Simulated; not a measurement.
Reactions of `C[SiH2]Cl`.

Calculated with an electronic-structure code (gas phase, PBE0-D4/def2-TZVP geometries, no zero-point term in ΔE). CCSD(T)/CBS adds triple-zeta CCSD(T) − MP2 to the extrapolated MP2 energy (def2 sets, frozen cores). This one scheme is used for every species, atoms too. DFT in def2-TZVPP. No spin–orbit coupling; open shells (•) take unrestricted orbitals. Elements past krypton have def2 core potentials. For Ga, Ge, Sn outer-core shells are correlated without core-valence functions, so the limit isn't a true one: a few kJ/mol of doubt a bond, and 10 to 20 or more in all where bonds break to atoms. Scalar relativity is left out up to krypton. One conformer a species, not always the lowest.

```tsv
reaction	PBE0-D4 (kcal/mol)	HF/CBS(def2) (kcal/mol)
`C[SiH2]Cl` + `CC(=O)O` → `C[SiH2]OC(C)=O` + HCl	5.3	3.4
`C[SiH2]Cl` + `[F][SnH]([SH])[Cl]` → `C[S][SnH]([F])[Cl]` + `[SiH3]Cl`	14.3	14.5
`C[SiH2]Cl` → CH₄ + `[SiH]Cl`	48.7	44.8
`C[SiH2]Cl` + `[OH][AlH][Cl]` → `[OH][Al]([Cl])[SiH2]Cl` + CH₄	-2.6	1.8
`C[SiH2]Cl` → `C[Si]Cl` + H₂	52.0	54.0
`C[SiH2]Cl` + `N[CH2][GaH][SiH3]` → `C[SiH](Cl)CN` + `[SiH3][GaH2]`	-4.2	-4.6
`C[SiH2]Cl` + `BN(C)[SiH3]` → `BN([SiH3])[SiH2]C` + `CCl`	11.9	11.2
`C[SiH2]Cl` + `C[O][Ge]([F])([SH])[Cl]` → `CO[SiH](C)Cl` + `[F][GeH]([SH])[Cl]`	-15.7	-16.3
`C[SiH2]Cl` + `BN([SiH3])[SiH2]Cl` → `[SiH3]N([SiH2]Cl)[SiH2]Cl` + `BC`	15.1	15.3
`C[SiH2]Cl` → `[CH2][SiH2]Cl`• + H•	105.9	81.6
```

Q: Give the CCSD(T)/CBS values in the same order. (An estimate is asked.)

A: Computed: 3.1, 14.0, 47.0, -0.4, 50.2, -2.7, 10.9, -15.4, 14.7, 109.4 kcal/mol.

Largest T1 diagnostic: 0.015, for `CC(=O)O`.

Wall times of runs on species here (2 to 15 atoms): PBE0-D4/def2-TZVPP single point (26 runs), 0.05 to 4.9 s each on 2 to 4 threads, plus one NVIDIA H100 GPU for 4 of the runs; PBE0-D4/def2-TZVP vibrational analysis (21 runs), 0.15 s to 3.8 min each on 2 to 4 threads, plus one NVIDIA H100 GPU for one of the runs. They ran on AMD EPYC 7R13 or Arm Neoverse V2 (where recorded). Some hosts and some GPUs were shared, so the times are rough. The program was a development build.
